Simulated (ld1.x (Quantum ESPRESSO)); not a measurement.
# Pseudopotential generation for Zr (Z = 40): PAW, PBEsol, scalar-relativistic.

ld1.x (Quantum ESPRESSO) 7.5 input, shortened:

```
&input
   title='Zr', zed=40., rel=1, dft='PBESOL', iswitch=3,
   config='[Kr] 4d1 5s0 5p0'
 /
 &inputp
   pseudotype=3, lpaw=.true., tm=.true., lloc=-2, rcloc=1.40,
   nlcc=.true., new_core_ps=.true.,
   which_augfun='PSQ', rmatch_augfun_nc=.true.
 /
6
4S  1  0   2.00   0.00  1.60  2.20  0.0
5S  2  0   0.00   0.00  1.60  2.20  0.0
4P  2  1   6.00   0.00  1.80  1.95  0.0
5P  3  1   0.00   0.00  1.80  1.95  0.0
4D  3  2   1.00   0.00  1.55  1.75  0.0
4D  3  2   0.00  -1.25  1.55  1.75  0.0
 &test
   configts(1)='4s2 4p6 4d1 5s0 5p0'
 /
```

Q: Does the generator finish with these settings?

A: No. ld1.x (Quantum ESPRESSO) 7.5 stopped with "new_paw_hamiltonian: negative rho": the spherical valence density built from the smooth waves and the augmentation charge turned negative at some radius.

Run time: the calculation behind this lasted 0.13 s of wall time on one thread (processor not recorded).
